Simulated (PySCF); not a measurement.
# PSI, singlet: molecular constants

Method: PBE0/[P def2-TZVP, S def2-TZVP, I def2-TZVP with ECP28], scalar-relativistic core potentials, density fitting, no spin–orbit coupling, PySCF.

The structure is a higher-order saddle point with 2 imaginary modes (one degenerate set).

```
Point group                                                                   : C∞v
Bond lengths                                                                  : P–I 2.830 Å, P–S 1.884 Å
Bond angles                                                                   : I–P–S 180.0°
Atomisation energy without zero-point energy                                  : 487 kJ/mol
Lowest empty level                                                            : -4.39 eV
Rotational constants                                                          : 0.02556 cm⁻¹
Dipole moment                                                                 : 4.31 D
Zero-point energy (real modes)                                                : 5.5 kJ/mol
Principal quadrupole moments (Buckingham, traceless) about the centre of mass : -1.87, -1.87, 3.74 D Å
Principal polarisabilities                                                    : 47.0, 47.0, 194.0 bohr³
Highest occupied level                                                        : -6.45 eV
```

Harmonic modes (masses in u: P 30.974, S 31.972, I 126.904):
```tsv
symmetry	ω (cm⁻¹)	IR (km/mol, summed over degenerate members)	μ (u)
π	296i	–	31.90
σ+	163	33.2	41.93
σ+	749	317	31.46
```

In C∞v the vibrations span π + 2σ+.

Charges (e):
```csv
atom,Mulliken,Löwdin,polar tensor,Mayer order to P1
P1,0.41,0.10,1.16,–
S2,-0.06,0.18,-0.55,2.29
I3,-0.36,-0.28,-0.61,0.91
```

Mulliken populations on P1: s 5.92, p 8.37, d 0.28, f 0.01.

Only a few start shapes were tried, so a lower isomer may exist. At this level a singlet minimum of Cs symmetry lies 175 kJ/mol below this structure.

The final relaxation and frequency run took roughly 7 core-minutes on a shared host.
